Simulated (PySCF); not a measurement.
In(Cl)2(Me)(NH3) (CH6Cl2InN), SMILES N.[CH3][In]([Cl])[Cl] (of its parts, which are bonded in the computed structure), neutral, multiplicity 1.

Coordinates come from a B3LYP-D3(BJ)/def2-SVP optimisation. The structure was generated by enumeration; whether it is a known compound was not checked. The def2 effective core potentials stand for the cores of In; spin–orbit coupling is left out.

Calculation: PBE/def2-TZVP (PySCF).

Symmetry labels are those of the subgroup Cs that the program uses (full group Cs).

Computed valence orbital energies around the gap with their symmetry:
```json
[
 {"orbital": "HOMO−7", "symmetry": "A'", "energy (eV)": "-9.99"},
 {"orbital": "HOMO−6", "symmetry": "A'", "energy (eV)": "-8.54"},
 {"orbital": "HOMO−5", "symmetry": "A\"", "energy (eV)": "-7.81"},
 {"orbital": "HOMO−4", "symmetry": "A'", "energy (eV)": "-7.52"},
 {"orbital": "HOMO−3", "symmetry": "A'", "energy (eV)": "-6.96"},
 {"orbital": "HOMO−2", "symmetry": "A\"", "energy (eV)": "-6.86"},
 {"orbital": "HOMO−1", "symmetry": "A\"", "energy (eV)": "-6.70"},
 {"orbital": "HOMO", "symmetry": "A'", "energy (eV)": "-6.63"},
 {"orbital": "LUMO", "symmetry": "A'", "energy (eV)": "-1.77"},
 {"orbital": "LUMO+1", "symmetry": "A'", "energy (eV)": "-1.05"},
 {"orbital": "LUMO+2", "symmetry": "A'", "energy (eV)": "0.19"},
 {"orbital": "LUMO+3", "symmetry": "A\"", "energy (eV)": "0.21"}
]
```
